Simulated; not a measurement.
Gas-phase electronic energies from the program, PBE0-D4/def2-TZVP geometries. CBS: MP2 limit from def2 TZ/QZ plus the TZ coupled-cluster correction, frozen cores. DFT in def2-TZVPP. B3LYP here is the variant with VWN-RPA as its local correlation; programs differ in this. Open shells (•) are unrestricted, without spin–orbit coupling. One conformer a species, not always the lowest.

Reaction (homolysis of the O–Si bond): `FCO[SiH2][SiH3]` → `[O]CF`• + `[SiH2][SiH3]`•

| level | ΔE (kJ/mol) | difference from CCSD(T)/CBS |
| --- | --- | --- |
| PBE-D4 | 411.1 | -52.2 |
| ωB97X-V | 446.8 | -16.5 |
| ωB97M-V | 450.2 | -13.1 |
| PBE | 402.3 | -61.0 |
| r2SCAN | 409.7 | -53.6 |
| PBE0 | 413.7 | -49.6 |
| B3LYP | 411.9 | -51.4 |
| HF/def2-TZVPP | 332.6 | -130.7 |
| MP2/def2-TZVPP | 486.8 | 23.5 |
| SCS-MP2/def2-TZVPP | 478.7 | 15.4 |
| CCSD/def2-TZVPP | 439.5 | -23.8 |
| HF/def2-QZVPP | 333.9 | -129.4 |
| SCS-MP2/def2-QZVPP | 488.8 | 25.5 |
| HF/CBS(def2) | 334.1 | -129.2 |
| MP2/CBS(def2) | 502.7 | 39.4 |
| CCSD/CBS(def2) | 455.3 | -8.0 |
| CCSD(T)/CBS | 463.3 | 0 |

Largest T1 diagnostic among the species: 0.021.

In def2-TZVPP, CCSD(T) changes the Hartree–Fock value by +114.9 kJ/mol (the triples alone add +8.0 kJ/mol) and MP2 changes it by +154.3 kJ/mol; breaking electron pairs costs correlation energy, which Hartree–Fock lacks. From PBE to PBE0 (25 % exact exchange), in def2-TZVPP and without D4, ΔE moves by +11.4 kJ/mol. The D4 term adds +13.9 kJ/mol with B3LYP and +7.8 kJ/mol with PBE0; it sums over pairs of atoms, weighted by their polarisabilities, and B3LYP, whose exchange is more repulsive, gets the larger term.

CCSD(T)/CBS has its own doubt, a few kJ/mol and more with outer-core shells, so smaller differences from it don't rank the levels.

Wall times of runs on species here (5 to 12 atoms): PBE-D4/def2-TZVPP single point (3 runs), 2.6 to 3.9 s each on 2 to 4 threads; wB97X-V/def2-TZVPP single point (3 runs), 8.1 to 14 s each on 2 to 4 threads; MP2/def2-QZVPP single point (3 runs), 13 to 29 s each on 2 to 4 threads; PBE0-D4/def2-TZVP vibrational analysis (2 runs), 21 to 85 s each on 2 threads. They ran on AMD EPYC 7R13 or Arm Neoverse V1 (where recorded). Some hosts were shared with other jobs. The program was a development build.
